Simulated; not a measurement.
CH5BN2O, SMILES `NB/N=C/O`. The species carries charge 0 and has multiplicity 1.

Z-matrix (Å, degrees):
```
N
B 1 1.392
H 1 1.004 2 123.5
H 1 1.006 2 121.7 3 180.0
N 2 1.450 1 118.9 3 -180.0
H 2 1.205 1 119.0 3 0.0
C 5 1.260 2 118.1 1 179.9
O 7 1.332 5 123.1 2 -180.0
H 7 1.095 5 126.4 2 0.0
H 8 0.969 7 106.2 5 0.0
```

Q: What are the harmonic wavenumbers in cm⁻¹ at PBE0-D4/def2-TZVP (finite differences of forces, unscaled)? (Best estimate.)

A: the program gave: 104, 190, 219, 425, 535, 559, 666, 697, 881, 915, 1038, 1064, 1157, 1203, 1338, 1377, 1436, 1629, 1749, 2551, 3089, 3623, 3735, 3756.

Q: Is this a minimum?

A: Yes, all 24 modes are real.

Q: Give the ideal-gas thermochemistry at 298.15 K and 1 bar (rigid rotor, harmonic oscillator; point group Cs, symmetry number 1).

A: Zero-point energy 203.0 kJ/mol; H(298) − E = 220.7 kJ/mol; entropy 312.2 J/(mol·K), of which translation 162.2, rotation 104.8, vibration 45.1; G(298) − E = 127.7 kJ/mol.

Q: Rotational constants (cm⁻¹)?

A: 1.163, 0.07571, 0.07108.

Wall times of runs on this molecule (10 atoms): PBE0-D4/def2-TZVP relaxation, 37 s; PBE0-D4/def2-TZVP vibrational analysis, 2.7 min. They ran on 2 threads of Arm Neoverse V1. The hosts were shared, so the times are rough. The program was a development build.
